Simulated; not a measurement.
Am+, configuration [Rn] 5f7 7s1 (the NIST ground configuration). All-electron calculation, non-relativistic Kohn-Sham, LDA (Slater exchange, Perdew-Wang correlation), spin-polarised, spherical densities, point nucleus; open shells are filled with parallel spins first (spin-orbit coupling, left out, can overturn this in heavy ions); relativity is left out, which matters for an element this heavy. Program: a radial shooting solver on a logarithmic mesh with Libxc functionals.

Radial electron density D(r) = 4 pi r^2 rho(r):

```
   r/bohr * D(r) (the largest magnitude, 172, reaches the edge; | marks zero)
 0.000862 | *
 0.001187 |  *
 0.001635 |    *
 0.002269 |       *
 0.003125 |            *
 0.004304 |                   *
 0.005974 |                            *
 0.008228 |                                   *
  0.01142 |                                      *
  0.01573 |                                     *
  0.02166 |                                    *
  0.03007 |                                          *
  0.04141 |                                                      *
  0.05748 |                                                      *
  0.07916 |                                                *
    0.109 |                                                     *
   0.1513 |                                                 *
   0.2084 |                                    *
    0.287 |                                         *
   0.3984 |                          *
   0.5487 |             *
   0.7616 |            *
    1.049 |      *
    1.444 |   *
    2.005 | *
    2.761 |*
    3.803 *
    5.279 *
     7.27 *
    10.09 *
```

D(r) has 5 maxima, at r = 0.0120, 0.0490, 0.122, 0.287, 0.660 bohr, and minima at 0.0202, 0.0811, 0.212, 0.580 bohr, inside which lie 1.90, 11.46, 30.95, 62.61 electrons.

Cost: the calculation behind this took 0.32 s of wall time on one thread (processor not recorded).
